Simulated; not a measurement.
Program: an electronic-structure code.

A structure relaxed at PBE0-D4/def2-TZVP, charge 0, multiplicity 1:

Cartesian coordinates in Å:
```
C -0.400 -0.917 2.263
Se 1.126 -1.286 1.070
Hf 1.283 1.038 0.052
Cl 2.983 0.922 -1.538
Cl 1.449 2.664 1.713
Se -0.972 1.410 -1.059
C -0.866 -0.107 -2.314
H -1.248 -0.561 1.682
H -0.644 -1.863 2.743
H -0.116 -0.186 3.017
H -0.077 0.067 -3.042
H -1.829 -0.150 -2.818
H -0.688 -1.031 -1.768
```

(1) Give its formula and SMILES.

(2) Point group (tolerance 0.08 Å, 0.16 Å for H)?

(3) Summarise the bond lengths by kind.

## Answers

(1) C2H6Cl2HfSe2, `C[Se][Hf]([Cl])([Cl])[Se]C`.

(2) C2.

(3) 2 × C–Se 1.972 Å; 6 × C–H 1.087 to 1.088 Å; 2 × Hf–Se 2.542 Å; 2 × Cl–Hf 2.331 Å.

Wall time of a run on this molecule: PBE0-D4/def2-TZVP vibrational analysis, 2.3 min. It ran on one NVIDIA H100 GPU, with 4 threads of AMD EPYC 7R13. Shared host and GPU; development build.
